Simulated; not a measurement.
Correlation energies from several functionals, in hartree. Species: Pb3+ [Xe] 4f14 5d10 6s1; Eu+ [Xe] 4f7 6s1; Kr [Kr]; Og [Rn] 5f14 6d10 7s2 7p6; Al2+ [Ne] 3s1. Calculated with a radial shooting solver on a logarithmic mesh with Libxc functionals: non-relativistic Kohn-Sham, exchange-only LDA, spin-polarised, spherical densities, point nucleus. Every spin shell is full or empty, so the densities are truly spherical. Functionals are evaluated on that one density, not self-consistently.

functional     Pb3+      Eu+       Kr       Og      Al2+
PW92        -8.4069  -6.1328  -3.2661  -12.883  -0.87597
VWN5        -8.4413  -6.1591  -3.2807  -12.931  -0.88048
PZ          -8.4137  -6.1254  -3.2643  -12.904  -0.87283
Chachiyo    -8.3173  -6.0502  -3.2185  -12.758  -0.86023
PBE         -4.9467  -3.4965  -1.7604  -7.8537  -0.39128
PBEsol      -5.5318  -3.9399  -2.0110  -8.7195  -0.46330
P86         -5.5507  -3.9506  -2.0028  -8.7804  -0.43992
AM05        -7.9300  -5.7444  -3.0178  -12.232  -0.78982
revTPSS     -4.9811  -3.5318  -1.7913  -7.9026  -0.40267
SCAN        -4.9670  -3.5389  -1.7586  -7.9073  -0.38962
r2SCAN      -4.9811  -3.5553  -1.7728  -7.9113  -0.39298
Tao-Mo      -4.8387  -3.4007  -1.6817  -7.7174  -0.35349

Time and hardware: 5 timed runs behind this needed 0.18 to 0.56 s of wall time each (median 0.41 s), on one thread (processor not recorded).
